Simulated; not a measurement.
The curium ion Cm3+, 93 electrons, occupied as [Rn] 5f7.

Calculated with a radial shooting solver on a logarithmic mesh with Libxc functionals: scalar-relativistic Kohn-Sham, BLYP, spin-unpolarised, spherical densities, point nucleus.

Energy parts (eV):
total: -849691.20
kinetic: 1020897.02
electron-nucleus: -2168211.89
Hartree: 311519.58
exchange-correlation: -13895.91

Orbitals (lengths in bohr, moments of r in powers of bohr; r(max) is where P^2 peaks):
orbital  occ.  eigenvalue (eV)    r(max)
1s          2        -129020.4  0.007486
2s          2        -24546.30   0.04511
2p          6        -20050.88   0.03909
3s          2        -6302.384    0.1281
3p          6        -5068.417    0.1321
3d         10        -4074.221    0.1082
4s          2        -1665.968    0.2846
4p          6        -1264.030    0.3065
4d         10        -885.9936    0.3092
4f         14        -494.0960    0.2662
5s          2        -398.1964    0.5846
5p          6        -271.2613    0.6522
5d         10        -144.8130    0.7312
6s          2         -79.9270     1.230
6p          6         -49.4693     1.477
5f          7         -30.4909    0.9170
7s          0         -23.5589     2.867
6d          0         -23.1556     2.060
7p          0         -16.9488     3.578

The highest occupied level is 5f at -30.491 eV. The density falls to 0.001 e/bohr^3 at r = 3.46 bohr. Summed over all electrons, <r^2> = 50.45 bohr^2, which gives a Langevin (diamagnetic) susceptibility term of -40 x 10^-6 cm^3/mol.

Time and hardware: the calculation behind this took 0.28 s of wall time on one thread (processor not recorded).
